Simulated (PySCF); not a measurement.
**Core binding energy against partial charge**

Species: C7H12BN.
Cartesian coordinates in Å at the PBE0-D3(BJ)/def2-SVP level; atoms count from 1:
```xyz
21
C7H12BN angstrom
C     -2.034    0.943    0.452
C     -0.549    0.987    0.121
C      0.031   -0.423   -0.011
C      1.496   -0.435   -0.443
B      2.372    0.676    0.216
C      3.919    0.584    0.129
N      5.076    0.511    0.072
C      1.711    1.949    0.831
C      0.226    1.799    1.162
H     -2.204    0.438    1.418
H     -2.601    0.393   -0.315
H     -2.461    1.955    0.527
H     -0.430    1.494   -0.857
H     -0.583   -1.012   -0.713
H     -0.065   -0.928    0.967
H      1.577   -0.185   -1.525
H      1.956   -1.434   -0.371
H      1.850    2.701    0.023
H      2.294    2.361    1.671
H      0.119    1.297    2.140
H     -0.243    2.789    1.282
```

Binding energies: PySCF 2.14.0, delta-SCF UKS SCAN, pcX-2 on the ionised atom, pcseg-1 elsewhere, spin-free X2C. Charges: PBE0/pcSseg-1 ground-state density, for the ionised atom.

| atom | environment | C 1s (eV) | Mulliken (e) | IAO (e) | Hirshfeld (e) | ESP (e) |
| --- | --- | --- | --- | --- | --- | --- |
| C4 | sp3 carbon bound to boron | 290.41 | -0.452 | -0.399 | -0.133 | -0.282 |
| C1 | methyl carbon | 290.62 | -0.197 | -0.407 | -0.113 | -0.679 |
| C3 | ring CH2 carbon | 290.63 | -0.150 | -0.243 | -0.064 | -0.085 |
| C2 | sp3 CH carbon | 290.65 | -0.394 | -0.094 | -0.020 | +0.334 |
| C6 | cyano carbon | 291.60 | -0.105 | +0.032 | +0.007 | +0.105 |

Task: Give the correlation coefficient and slope of binding energy on charge for each scheme.

Result: IAO: r = 0.81, slope 2.0 eV per e; Hirshfeld: r = 0.77, slope 6.1 eV per e; Mulliken: r = 0.65, slope 2.0 eV per e; ESP: r = 0.38, slope 0.5 eV per e. IAO charges have the highest r, on only 5 points.

Task: The point-charge model writes a binding energy as kq + V + constant, with V the potential of the other atoms' charges at the site. What does it give with the Mulliken charges?

Result: V = Σ 14.40 eV Å × q/r over all other atoms: +6.04 eV at C4, +2.10 eV at C1, -0.08 eV at C3, +1.82 eV at C2, +0.57 eV at C6. Fitting binding energy − V to q gives k = 14.6 eV per e and leaves an rms residual of 1.27 eV, against 0.32 eV for the fit on q alone. The model has no term for differences in relaxation between sites.

Isolated species at its PBE0-D3(BJ)/def2-SVP geometry (one conformer only).

Cost: of two timed runs behind this (inputs of 21 atoms), the shorter took 28 s of wall time and the longer 2.6 min, on one thread of Intel Xeon 6975P-C. Among them: PBE0/pcSseg-1 NMR shielding, 28 s. The hosts were shared with other jobs, which can slow a run.
